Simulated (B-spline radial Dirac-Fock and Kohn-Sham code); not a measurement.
## Auger decay of the 3p1/2 hole in Es⁴⁺

System: the Es⁴⁺ ion, 1s2 2s2 2p6 3s2 3p6 3d10 4s2 4p6 4d10 4f14 5s2 5p6 5d10 5f9 6s2 6p6, inside a Watson sphere of charge -4 and radius 2.4 Å (a model of the Madelung potential; inside it an electron's potential energy is raised by 24.0 eV).

Level of theory: one-electron (LDA, Dirac) transition rates at Dirac-Fock energies; a radial atomic solver. Kinetic energies are configuration averages from the vacuum level; the two-hole energies are estimated from single-hole states.

| transition | kinetic energy (eV) | width (meV) | share (%) |
| --- | --- | --- | --- |
| M2-M4N2 | 163.6 | 857 | 5.5 |
| M2-M3N5 | 243.9 | 329 | 2.1 |
| M2-M5N2 | 411.3 | 961 | 6.1 |
| M2-M4N3 | 522.8 | 452 | 2.9 |
| M2-M3N6 | 647.0 | 467 | 3.0 |
| M2-M3N7 | 665.6 | 361 | 2.3 |
| M2-M4N4 | 829.8 | 274 | 1.8 |
| M2-M4N5 | 892.4 | 522 | 3.3 |
| M2-M4N6 | 1299.4 | 2690 | 17.2 |
| M2-M4N7 | 1314.6 | 4260 | 27.3 |

Coster-Kronig rates are the weakest part of this model and often come out 1.5 to 2.5 times too large. The listed channels hold 71 % of the non-radiative rate. Summed by principal shells, of 15.6 eV in all: MMN 76.1 %, MMO 10.6 %, MNN 9.0 %, MNO 2.8 %, MMP 1.0 %, MNP 0.3 %.

Values without a named source are computed, but for edge energies of neutral atoms, which are taken from tables.
